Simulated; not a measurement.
A geometry optimisation was started from the structure below. Boron monoxide dimer (intended: SMILES O=BB=O), every atom displaced at random, sigma 0.10 A.

```xyz
4

O     -1.9884    -0.0630    -0.2464
B     -0.8399    -0.1258    -0.0994
B      0.7339    -0.0185     0.0971
O      2.0944     0.2074     0.2488
```
Charge 0, spin multiplicity 1.

Task: What does the optimisation end at, by PBE/def2-TZVP, restricted?

Result: After 6 energy evaluations the energy has fallen by 25.4 kcal/mol and the intended bonds are there. The end point (D∞h): minimum.

Final geometry:
```xyz
4

O     -2.0096    -0.1315    -0.2449
B     -0.8102    -0.0530    -0.0987
B      0.8102     0.0530     0.0988
O      2.0096     0.1316     0.2449
```

Bonds are judged by distance (1.2 times the sum of covalent radii, 1.32 for bridging hydrogen, 1.5 where pieces are held stiffly; atoms across a flat four-ring of two O, N, S or halogen bridges, and doubly bridged s-block atoms, are not joined).
